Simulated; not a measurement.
All-electron atom: Bh15+ in [Hg] 5f6 6p5.5 6f0.5 (fractional occupations, a model configuration). Calculated with a radial shooting solver on a logarithmic mesh with Libxc functionals: Dirac Kohn-Sham, PBEsol, spin-unpolarised, spherical densities, point nucleus; open shells fill j = l - 1/2 first.

Normalised radial functions P(r) = r R(r) (large component), r in bohr:

```
   r/bohr * 5f5/2, o 5f7/2 (the largest magnitude, 1.33, reaches the edge; | marks zero, & curves that meet)
0.0009808                             &
 0.001308                             &
 0.001759                             &
 0.002346                             &
 0.003154                             &
  0.00424                             &
 0.005656                             &
 0.007604                             &
  0.01014                             &
  0.01363                             &
  0.01833                             &
  0.02445                             &
  0.03287                             o*
  0.04384                             |&
  0.05895                             |  &
  0.07925                             |    o*
   0.1057                             |        o*
   0.1421                             |             &
   0.1895                             |               &
   0.2548                             |         &
   0.3426                         *o  |
    0.457          *o                 |
   0.6144  &                          |
   0.8195     &                       |
    1.102               o*            |
    1.481                        &    |
    1.976                            &|
    2.656                             &
    3.543                             &
    4.763                             &
```

5f5/2: eigenvalue -333.24 eV, 1 radial node at r = 0.321 bohr, <r> = 0.715 bohr, 90 % of the charge inside 1.05 bohr. 5f7/2 (empty): eigenvalue -327.79 eV, 1 radial node at r = 0.326 bohr, <r> = 0.726 bohr, 90 % of the charge inside 1.07 bohr.

Time and hardware: the run behind this took 0.21 s (wall time) on one thread of Arm Neoverse V2. The host was shared with other jobs.
